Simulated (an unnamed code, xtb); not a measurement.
One start relaxed at several levels (xtb for GFN2-xTB, else the unnamed code in def2-TZVP; the unnamed code runs restricted): C4H12Si (intended: SMILES CC[C@@H](C)[SiH3]), positions of C4 and Si5 exchanged.

```xyz
17

C     -0.9673    -1.5724     1.1326
C     -0.9829    -0.4491     0.0955
C      0.2813     0.4313     0.1512
C      0.0490     1.9416    -0.9484
Si     1.5387    -0.3282    -0.2876
H     -0.7790    -1.1627     2.1477
H     -0.1908    -2.3257     0.8860
H     -1.9527    -2.0844     1.1363
H     -1.8768     0.1812     0.2983
H     -1.1015    -0.8890    -0.9192
H      0.4282     0.8029     1.1886
H      2.4160     0.3535    -0.2995
H      1.4047    -0.7589    -1.3032
H      1.7680    -1.1468     0.4252
H      1.2409     2.7985    -0.8644
H     -1.1281     2.6996    -0.4993
H     -0.1476     1.5089    -2.3399
```
Charge 0, spin multiplicity 1.

Bonds are judged by distance (1.2 times the sum of covalent radii, 1.32 for bridging hydrogen, 1.5 where pieces are held stiffly; atoms across a flat four-ring of two O, N, S or halogen bridges, and doubly bridged s-block atoms, are not joined).

```
level     first stationary point  lowering from it (kcal/mol)                            final structure  point group   C–C bonds (Å)  C–Si bonds (Å)   C–H bonds (Å)  lowest mode (cm⁻¹)  rough cost (core-s, shared machine)
--------  ----------------------  ---------------------------  -----------------------------------------  -----------  --------------  --------------  --------------  ------------------  -----------------------------------
GFN2-xTB                 minimum                          0.0  same bonds, stereoisomer CC[C@H](C)[SiH3]           C1  1.523 to 1.531           1.911  1.087 to 1.097                  80                                    -
PBE                      minimum                          0.0  same bonds, stereoisomer CC[C@H](C)[SiH3]           C1  1.529 to 1.540           1.902  1.100 to 1.107                  66                                  700
PBE0                     minimum                          0.0  same bonds, stereoisomer CC[C@H](C)[SiH3]           C1               ?               ?               ?                  68                                 1000
```

Q: Estimate the withheld PBE0 entries.

A: 
- PBE0, C–C bonds (Å): 1.520 to 1.531
- PBE0, C–Si bonds (Å): 1.889
- PBE0, C–H bonds (Å): 1.092 to 1.099

PBE: Another start of this set ends 10.6 kcal/mol lower at this level (C[SiH2]C(C)C; C1).
PBE0: Another start of this set ends 10.5 kcal/mol lower at this level (C[SiH2]C(C)C; C1).
